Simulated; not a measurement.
`[SiH3][Zn][Cl]` + H₂S → `[SH][Zn][Cl]` + SiH₄ at 500 K and 1 bar (cleavage of the Zn–Si bond).

Computed with an electronic-structure code on PBE0-D4/def2-TZVP structures; ΔE is electronic, products minus reactants. CBS: MP2 limit from def2 TZ/QZ plus the TZ coupled-cluster correction, frozen cores. This one scheme is used for every species. Scalar relativity is left out up to krypton. One conformer a species, not always the lowest.

```json
{"species": "`[SiH3][Zn][Cl]`", "CCSD(T)/CBS energy (Eh)": "-2529.09474", "H − E (kJ/mol)": "102.5", "S (J/(mol·K))": "359.2"}
{"species": "H₂S", "CCSD(T)/CBS energy (Eh)": "-398.97279", "H − E (kJ/mol)": "57.0", "S (J/(mol·K))": "224.0"}
{"species": "`[SH][Zn][Cl]`", "CCSD(T)/CBS energy (Eh)": "-2636.62673", "H − E (kJ/mol)": "55.8", "S (J/(mol·K))": "341.8"}
{"species": "SiH₄", "CCSD(T)/CBS energy (Eh)": "-291.46306", "H − E (kJ/mol)": "102.4", "S (J/(mol·K))": "230.9"}
```

H − E and S are ideal-gas, rigid-rotor, harmonic terms from PBE0-D4/def2-TZVP, for one conformer and one mirror image of each species. 1 Eh = 2625.50 kJ/mol, R = 8.31446 J/(mol·K).

Question: By hand: ΔE, ΔH, ΔS and ΔG.

Answer: ΔE = (-2636.62673) + (-291.46306) − (-2529.09474) − (-398.97279) = -0.02226 Eh = -58.4 kJ/mol. Δ(H − E) = 55.8 + 102.4 − 102.5 − 57.0 = -1.3, so ΔH = -59.7 kJ/mol. ΔS = 341.8 + 230.9 − 359.2 − 224.0 = -10.5 J/(mol·K). ΔG = -59.7 − 500 × (-10.5)/1000 = -54.5 kJ/mol.

Question: By hand: the equilibrium constant, and the temperature at which ΔG would vanish if ΔH and ΔS stayed fixed.

Answer: log₁₀ K = −ΔG/(RT ln 10) = 5.7. ΔG = 0 at ΔH/ΔS = 5686 K, far beyond where these terms or the molecules hold.

The number of gas molecules stays the same, so ΔS is small and ΔH decides. A doubt of 5 kJ/mol in ΔE shifts log₁₀ K by 0.5 here. Other conformers and mirror images would add mixing entropy, several J/(mol·K) or more a flexible species. These are equilibria of isolated gas molecules and say nothing of rates. Largest T1 diagnostic: 0.014 (customary marks: 0.02 for closed shells, 0.045 for open ones).

Wall-clock times of runs on species here (3 to 6 atoms): PBE0-D4/def2-TZVP relaxation (4 runs), 0.6 to 12 s each; PBE0-D4/def2-TZVP vibrational analysis (4 runs), 2.9 to 77 s each. They ran on 2 to 4 threads of Arm Neoverse V2 (where recorded). Some hosts were shared, and the program was a development build.
